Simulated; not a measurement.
The same path of C$_{3}$H$_{10}$Si (14 atoms, charge 0, multiplicity 1) was run twice with different band settings. Lost on the way: Si1–H2, C3–H4. Made: H2–H4.

Theory: RKS PBE-D4/def2-SVP.

Relaxed end points:

```xyz
14
Properties=species:S:1:pos:R:3
Si -0.060 -0.491 -0.033
H -0.243 -1.988 -0.133
C 1.394 0.018 -1.135
H 2.330 -0.486 -0.818
C 0.298 -0.043 1.772
C -1.652 0.355 -0.615
H 1.207 -0.249 -2.195
H 1.564 1.115 -1.085
H -0.536 -0.350 2.435
H 0.437 1.053 1.887
H 1.220 -0.542 2.133
H -2.517 0.058 0.012
H -1.887 0.088 -1.666
H -1.556 1.460 -0.559
```

```xyz
14
Properties=species:S:1:pos:R:3
Si 0.148 0.486 -0.133
H 0.117 -3.036 -0.047
C 1.443 0.621 -1.258
H 0.432 -2.413 -0.377
C 0.422 0.347 1.723
C -1.657 0.432 -0.660
H 1.272 0.704 -2.343
H 2.496 0.655 -0.936
H 0.019 -0.612 2.111
H -0.089 1.168 2.268
H 1.504 0.391 1.958
H -2.126 -0.530 -0.366
H -1.742 0.540 -1.759
H -2.240 1.246 -0.182
```

Common settings: movable images 7; climbing image yes; spring 5.0 eV/Å²; optimiser quadratic models (default); start path through a guess of the saddle point; iteration limit 60; end points relaxed.

| run | force threshold |
| --- | --- |
| 1 | 0.05 eV/Å |
| 2 | 0.5 eV/Å |

(1) What does each run give, and how far can it be trusted?

## Answers

(1) Run 1: converged after 13 iterations, highest image 3.578 eV above the first end. Neighbouring images differ by up to 2.9 eV, so the band resolves the path poorly. A vibrational analysis at the climbing image gives one clearly imaginary mode, 1381i cm⁻¹: a first-order saddle point.
Run 2: converged after 7 iterations, highest image 3.590 eV above the first end. The threshold of 0.5 eV/Å is loose, so the images may lie well off the minimum-energy path. Neighbouring images differ by up to 2.8 eV, so the band resolves the path poorly. The order of the stationary point at the top wasn't checked.
The orbitals stay closed-shell, which can raise the energy where a bond breaks towards radicals; this wasn't checked here.

Wall times: PBE-D4/def2-SVP relaxation (2 runs, 14 atoms), 14 to 17 s each; PBE-D4/def2-SVP vibrational analysis, 76 s; PBE-D4/def2-SVP path search (2 runs, 14 atoms), 77 s to 2.1 min each. They ran on 2 threads of Intel Xeon Platinum 8488C (Sapphire Rapids). Launch command: `dft run input.yaml --threads 2 --pin off --max-ram 3072MiB --backend cpu --events-out ev --progress --plain --runs-dir out`. The times give a sense of scale, and aren't a controlled comparison. The hosts were shared, and the program was a development build.
